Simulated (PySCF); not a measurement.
## Electron correlation in B⁺ (boron, charge +1)

[He] 2s1 2p1, high-spin 3P determinant (an excited configuration). Calculation: PySCF 2.14, in aug-cc-pCVTZ-DK (7s6p4d2f, 59 functions); scalar relativity by spin-free X2C-1e. Frozen: 1s2; 2 electrons correlated.

With two correlated electrons CCSD is exact within the correlated space (frozen core and kept virtual orbitals).

| level | correlation energy (mhartree) |
| --- | --- |
| CCSD | -4.99 |

Diagnostics: T1 = 0.0020, D1 = 0.0034, largest double amplitude 0.028.

Task: Is a single reference adequate?

Result: Yes: T1 lies below 0.03 and no double amplitude reaches 0.07.
